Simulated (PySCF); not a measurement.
H₄NSi, charge -1, singlet, at a GFN2-xTB geometry (a state made from the parent by changing its charge) (in this run its highest filled SCF level lies above zero, so its values depend strongly on the basis, on diffuse functions most of all); B3LYP/def2-SVP run with PySCF.

Here is a job for PySCF.
```python
from pyscf import gto, scf, dft

mol = gto.Mole()
mol.atom = '''
    N     1.060816   -0.446749   -0.278868
    Si   -0.432845    0.146065    0.084595
    H     1.844198    0.031176    0.166232
    H    -0.949830    0.136331    1.526224
    H    -1.448068   -0.671379   -0.651863
    H    -0.812176    1.586205   -0.272849
'''
mol.basis = 'def2-svp'
mol.charge = -1
mol.spin = 0
mol.verbose = 4
mol.build()

mf = dft.RKS(mol)
mf.xc = 'b3lyp'
mf.kernel()
```

The log (banner, timings and long lists left out):

```
PySCF version 2.14.0

[INPUT] verbose = 4
[INPUT] num. atoms = 6
[INPUT] num. electrons = 26
[INPUT] charge = -1
[INPUT] spin (= nelec alpha-beta = 2S) = 0
[INPUT] symmetry False subgroup None
[INPUT] Mole.unit = angstrom
[INPUT] Symbol           X                Y                Z      unit          X                Y                Z       unit  Magmom
[INPUT]  1 N      1.060816000000  -0.446749000000  -0.278868000000 AA    2.004651708557  -0.844233256423  -0.526984144905 Bohr   0.0
[INPUT]  2 Si    -0.432845000000   0.146065000000   0.084595000000 AA   -0.817958504387   0.276022846385   0.159861381508 Bohr   0.0
[INPUT]  3 H      1.844198000000   0.031176000000   0.166232000000 AA    3.485029139471   0.058914101659   0.314132953139 Bohr   0.0
[INPUT]  4 H     -0.949830000000   0.136331000000   1.526224000000 AA   -1.794918564896   0.257628252288   2.884145364738 Bohr   0.0
[INPUT]  5 H     -1.448068000000  -0.671379000000  -0.651863000000 AA   -2.736451929747  -1.268722435784  -1.231842540737 Bohr   0.0
[INPUT]  6 H     -0.812176000000   1.586205000000  -0.272849000000 AA   -1.534790204945   2.997493027416  -0.515609883361 Bohr   0.0

nuclear repulsion = 58.2802381788396
number of shells = 26
number of NR pGTOs = 88
number of NR cGTOs = 52
basis = def2-svp
ecp = {}

******** <class 'pyscf.dft.rks.RKS'> ********
method = RKS
initial guess = minao
damping factor = 0
level_shift factor = 0
DIIS = <class 'pyscf.scf.diis.CDIIS'>
diis_start_cycle = 1
diis_space = 8
diis_damp = 0
SCF conv_tol = 1e-09
SCF conv_tol_grad = None
SCF max_cycles = 50
direct_scf = True
direct_scf_tol = 1e-13
XC library pyscf.dft.libxc version 7.1.2
    S. Lehtola, C. Steigemann, M. J. T. Oliveira, and M. A. L. Marques,  SoftwareX 7, 1–5 (2018)
XC functionals = b3lyp
    P. J. Stephens, F. J. Devlin, C. F. Chabalowski, and M. J. Frisch,  J. Phys. Chem. 98, 11623 (1994)
radial grids:
    Treutler-Ahlrichs [JCP 102, 346 (1995); DOI:10.1063/1.469408] (M4) radial grids

becke partition: Becke, JCP 88, 2547 (1988); DOI:10.1063/1.454033
pruning grids: <function nwchem_prune>
grids dens level: 3
symmetrized grids: False
atomic radii adjust function: <function treutler_atomic_radii_adjust>
small_rho_cutoff = 0
Set gradient conv threshold to 3.16228e-05
Initial guess from minao.
tot grids = 72320
init E= -346.354127002772
  HOMO = -0.288031440528291  LUMO = -0.00411159808208028  gap/eV = 7.72585
cycle= 1 E= -346.377369983044  delta_E= -0.0232  |g|= 0.739  |ddm|= 2.22
  HOMO = 0.199046978375446  LUMO = 0.290013227887516  gap/eV = 2.47532
cycle= 2 E= -345.6421997882  delta_E= 0.735  |g|= 1.73  |ddm|= 4.89
  HOMO = 0.0311574022952983  LUMO = 0.260259642730434  gap/eV = 6.23419
cycle= 3 E= -346.512819294814  delta_E= -0.871  |g|= 0.117  |ddm|= 4.18
  HOMO = 0.0298124060346106  LUMO = 0.254208297859512  gap/eV = 6.10612
cycle= 4 E= -346.517352721775  delta_E= -0.00453  |g|= 0.049  |ddm|= 0.293
  HOMO = 0.0336141389539129  LUMO = 0.258905544038333  gap/eV = 6.13049
cycle= 5 E= -346.518122902454  delta_E= -0.00077  |g|= 0.00672  |ddm|= 0.0808
  HOMO = 0.032182224653809  LUMO = 0.258508442989479  gap/eV = 6.15865
cycle= 6 E= -346.518139282788  delta_E= -1.64e-05  |g|= 0.000661  |ddm|= 0.0138
  HOMO = 0.0320735805100472  LUMO = 0.258490857173715  gap/eV = 6.16113
cycle= 7 E= -346.518139405743  delta_E= -1.23e-07  |g|= 0.000114  |ddm|= 0.00111
  HOMO = 0.0320507197160826  LUMO = 0.258473311575  gap/eV = 6.16127
cycle= 8 E= -346.518139409616  delta_E= -3.87e-09  |g|= 1.32e-05  |ddm|= 0.000188
  HOMO = 0.0320508263937951  LUMO = 0.25847365217847  gap/eV = 6.16128
cycle= 9 E= -346.518139409667  delta_E= -5.11e-11  |g|= 2.16e-06  |ddm|= 2.58e-05
  HOMO = 0.0320507793183564  LUMO = 0.258473314824792  gap/eV = 6.16127
Extra cycle  E= -346.518139409669  delta_E= -2.16e-12  |g|= 1.23e-06  |ddm|= 5.26e-06
converged SCF energy = -346.518139409669
```
